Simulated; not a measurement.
`CB([SiH3])Cl` → `CBCl` + `[SiH2]` at 600 K and 1 bar (silylene loss).

Isolated molecules relaxed with PBE0-D4/def2-TZVP; ΔE leaves out vibrations. CCSD(T)/CBS is the MP2 limit (def2-TZVPP, def2-QZVPP) plus CCSD(T) − MP2 in def2-TZVPP, frozen cores. This one scheme is used for every species.

```
       species  CCSD(T)/CBS energy (Eh)  H − E (kJ/mol)  S (J/(mol·K))
`CB([SiH3])Cl`               -815.34368           232.8          447.5
        `CBCl`               -525.07110           169.4          342.6
      `[SiH2]`               -290.19011            52.1          233.9
```

H − E and S are ideal-gas, rigid-rotor, harmonic terms from PBE0-D4/def2-TZVP, for one conformer and one mirror image of each species. 1 Eh = 2625.50 kJ/mol, R = 8.31446 J/(mol·K).

Task: By hand: ΔE, ΔH, ΔS and ΔG.

Result: ΔE = (-525.07110) + (-290.19011) − (-815.34368) = 0.08247 Eh = 216.5 kJ/mol. Δ(H − E) = 169.4 + 52.1 − 232.8 = -11.3, so ΔH = 205.2 kJ/mol. ΔS = 342.6 + 233.9 − 447.5 = 129.0 J/(mol·K). ΔG = 205.2 − 600 × (129.0)/1000 = 127.8 kJ/mol.

Task: By hand: the equilibrium constant, and the temperature at which ΔG would vanish if ΔH and ΔS stayed fixed.

Result: log₁₀ K = −ΔG/(RT ln 10) = -11.1. ΔG = 0 at ΔH/ΔS = 1591 K.

The number of gas molecules changes by +1, which sets the sign of ΔS. A doubt of 5 kJ/mol in ΔE shifts log₁₀ K by 0.4 here. Other conformers and mirror images would add mixing entropy, several J/(mol·K) or more a flexible species. Modes under 60 cm⁻¹, often nearly free rotors, make the harmonic entropy too high. These are equilibria of isolated gas molecules and say nothing of rates. Largest T1 diagnostic: 0.014 (customary marks: 0.02 for closed shells, 0.045 for open ones).

Wall times of runs on species here (3 to 10 atoms): PBE0-D4/def2-TZVPP single point (3 runs), 0.25 to 6.5 s each; CCSD(T)/def2-QZVPP single point, 2.1 s; PBE0-D4/def2-TZVP relaxation (3 runs), 1.3 s to 4.2 min each; CCSD(T)/def2-TZVPP single point (3 runs), 0.35 s to 2.1 min each; MP2/def2-QZVPP single point (2 runs), 9 to 53 s each; PBE0-D4/def2-TZVP vibrational analysis (3 runs), 0.9 s to 7.9 min each. They ran on 2 threads (processor not recorded). The program was a development build.
